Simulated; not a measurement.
The gradient vanishes at this geometry of [Y(OH)4]− (point group Cs).

```xyz
9

Y     -0.0767     0.0000    -0.0190
O     -0.1788     0.0000     2.1088
H     -0.7441     0.0000     2.8793
O      1.9816     0.0000    -0.5856
H      2.8394     0.0000    -0.1613
O     -1.0473     1.7328    -0.8081
H     -0.8634     2.5301    -1.3031
O     -1.0473    -1.7328    -0.8081
H     -0.8634    -2.5301    -1.3031
```
Charge -1, spin multiplicity 1.

**Question.** Is this stationary point a minimum or a saddle point for B3LYP (VWN5)-D3(BJ)/def2-TZVPD with def2 ECPs, restricted? Give the evidence from the Hessian.

**Answer.** First-order saddle, 72i cm⁻¹. Modes (cm⁻¹): 72i, 11, 32, 116, 125, 131 (the lowest ones). The lowest imaginary mode moves mainly H3. Stepping along it and relaxing lowers the energy by 0.14 kcal/mol: the bonds are kept, in a shape that is tetrahedral (that point against this one: another conformation, H–O–Y–O torsions 15/105° against 0/3/60/116°), and the point group is then S4 (minimum). The finite-difference Hessian keeps the D3 coordination weights fixed.
